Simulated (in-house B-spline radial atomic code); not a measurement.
# Solving the quasi-particle equation for 6p of Fr⁺

Configuration [Xe] 4f14 5d10 6s2 6p6, start PBE0; correlation leaves out the 11 deepest shells. Computed with a B-spline radial code for spherical atoms: all electrons, scalar-relativistic (spin-free one-electron X2C), finite nucleus, each spin shell either full or empty, empty states to l = 9 with an (l + 1/2)⁻⁴ tail; G0W0 by contour deformation at full frequency.

Spin-orbit coupling, left out, splits p levels strongly here.

Spin-orbit coupling splits this shell strongly; the level is its average.

At the mean-field level ε = -18.84 eV the matrix elements are Σx = -20.525 eV, v_xc = -17.674 eV and Σc(ε) = -0.865 eV, and the slope of the correlation self-energy is dΣc/dω = -0.0710. The quasi-particle energy solves E = ε + Σx − v_xc + Σc(E).

(1) What does the linearised equation give?

(2) How does that compare with the full solution and with static screening?

Answers

(1) Z = 1/(1 − dΣc/dω) = 1/1.0710 = 0.9337. The first-order shift is Σx − v_xc + Σc(ε) = -20.525 − (-17.674) + (-0.865) = -3.716 eV, so E ≈ ε + Z × shift = -18.84 + 0.9337 × (-3.716) = -22.310 eV.

(2) Solving the equation at full frequency dependence gives E = -22.293 eV, where Σc = -0.602 eV and the weight is 0.924; the linearised value is off by 16 meV. Leaving Z out would give -22.556 eV. Static COHSEX puts -2.781 eV in place of Σc and gives -24.472 eV, 2.18 eV deeper.

The calculation behind this needed 2.4 s on one thread of Arm Neoverse V1. The host was shared with other jobs.
